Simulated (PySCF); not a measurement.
Dipole moment and polarisability of `C=C(F)CN1[SiH2]N[SiH2]1`

C3H9FN2Si2.
Geometry (GFN2-xTB, Å), atoms numbered from 1 in this order:
```
atom  x, y, z in Å
C1     2.4433    1.2226    0.1035
C2     1.7970    0.2222   -0.4635
F3     2.2541   -1.0438   -0.2958
C4     0.5159    0.2769   -1.2432
N5    -0.5937   -0.1251   -0.4296
Si6   -1.1156   -1.7196    0.0576
N7    -2.1512   -0.8061    1.1224
Si8   -1.5291    0.7692    0.7427
H9     3.3279    1.0615    0.6938
H10    2.0976    2.2311   -0.0164
H11    0.5977   -0.3972   -2.1041
H12    0.3615    1.2984   -1.6032
H13   -0.1393   -2.5433    0.7615
H14   -1.7933   -2.4135   -1.0345
H15   -2.8496   -1.1027    1.7769
H16   -2.4665    1.6877    0.1018
H17   -0.7636    1.3938    1.8201
```

Level: CAM-B3LYP/def2-SVPD (PySCF), static field, nuclei fixed, core orbitals frozen in the response. The polarisability tensor in these axes (au):

```
x   100.91   7.32  -0.66
y     7.32 103.45   5.17
z    -0.66   5.17  85.11
```

Q: Give the principal values, the mean and the anisotropy Δα = √{½[(α1 − α2)² + (α2 − α3)² + (α1 − α3)²]}.

A: Principal values 83.35, 95.99 and 110.12 au; mean 96.49 au = 14.30 Å³ = 15.91 × 10⁻⁴⁰ C²·m²/J; Δα = 23.20 au (24 % of the mean).

Q: What is the dipole moment, and where does it point?

A: (-0.91, 1.00, 0.18) D, 1.37 D in size, pointing from the negative to the positive side. Measured along this direction, the outermost atoms are F3 at the negative end and H16 at the positive end.

Q: Form Σ f/ω² (atomic units) for the 8 lowest TDDFT singlets, given as eV and f, and set it beside the mean polarisability, which is this sum over all singlets: 5.15, 0.0092; 5.62, 0.0029; 6.29, 0.0360; 6.53, 0.0208; 6.75, 0.0219; 6.83, 0.0252; 6.97, 0.0135; 7.10, 0.0065.

A: They add up to 2.42 au, 2.5 % of the 96.49 au; the largest single term is 0.67 au, from the state at 6.29 eV. Terms in order: 0.26, 0.07, 0.67, 0.36, 0.36, 0.40, 0.21, 0.09 au. Higher excitations give the rest. The strengths listed sum to 0.136.

Q: Along which axes do the principal values lie, and how far do the nuclei extend along each?

A: Largest value along (0.61, 0.78, 0.14), where the nuclei span 6.14 Å; middle along (0.78, -0.55, -0.31), 5.29 Å; least along (0.16, -0.30, 0.94), 3.38 Å. The response follows the extents in order.

Q: What would n − 1 = 2πNα be for an ideal gas of these molecules at 400 K and 1 atm, electronic part alone?

A: N = p/kT = 1.8347 × 10¹⁹ cm⁻³, so n − 1 = 2π × N × 14.30 × 10⁻²⁴ cm³ = 1648 × 10⁻⁶ at long wavelengths.

Isolated species at its GFN2-xTB geometry (one conformer only).

The TDDFT CAM-B3LYP/def2-SVPD run behind this (17 atoms in its input) took 71 s (wall time) on one thread (processor not recorded).
